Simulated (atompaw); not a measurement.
**Logarithmic derivatives: Zn (Z = 30), PAW (atompaw)**

zinc (Zn), PAW, made with atompaw 4.2.0.5 (PBEsol, scalar-relativistic). Core [Ar], reference 3d10 4s2 4p0. Waves: 4s (bound): rc 2.95 bohr; 4s channel at 0.05 Ry: rc 2.35 bohr; 4p (bound, empty): rc 2.95 bohr; 4p channel at 5.3 Ry: rc 2.95 bohr; 3d (bound): rc 0.85 bohr; 3d channel at 1.8 Ry: rc 0.85 bohr. Local part: ultrasoft scheme with l = 3 at -0.5 Ry, radius 2.15 bohr. Core correction: smooth core density matched at 1.55 bohr. Augmentation charge: sinc compensation charge, radius 2.90 bohr; PAW radius 2.95 bohr; waves and projectors: custom polynom2 7 10 vanderbiltortho.

The phase is arctan(r·u′/u) with u = r·R(r), unwrapped; energies in Ry, scanned from -3 to 5 Ry. A pole is an energy at which the radial function vanishes at the test radius. The pseudo phase is shifted by a multiple of π to meet the all-electron one at the reference energy, and phase errors are pseudo minus all-electron; the curves can meet again beyond the range given. Levels narrower than the energy grid can be missing from the lists of poles.

**Question.** For each channel, where are the poles, and over which energies does the pseudopotential scatter like the atom?

**Answer.**

```
channel  radius (bohr)  reference energy (Ry)  poles, all-electron  poles, pseudo  unbroken range about the reference energy with phases within 0.05 rad  phase error 1 Ry above the reference energy (rad)
      s           2.97                  -0.44                 0.33     0.33, 1.98                                                              below 1.4                                             -0.001
      p           2.97                  -0.08                 1.22           1.25                                                        the whole range                                             +0.005
      d           2.97                  -0.75          -0.72, 2.85    -0.72, 2.85                                                              below 4.8                                             -0.000
```

A Bessel basis up to 400 Ry misses an occupied level by 0.81 Ry, so cutoffs and ghosts were not judged.

Phases in the p channel:

```tsv
E (Ry)	all-electron	pseudo
-3.00	1.365	1.367
-2.52	1.343	1.345
-2.04	1.313	1.315
-1.56	1.266	1.269
-1.08	1.184	1.187
-0.60	0.991	0.993
-0.12	0.196	0.196
0.36	-1.136	-1.133
0.84	-1.464	-1.459
1.32	-1.592	-1.586
1.80	-1.679	-1.673
2.28	-1.769	-1.761
2.76	-1.907	-1.898
3.24	-2.257	-2.245
3.72	-3.479	-3.483
4.20	-4.267	-4.271
4.68	-4.482	-4.483
```

The atompaw run behind this took 7.3 s (wall time) on one thread (processor not recorded).
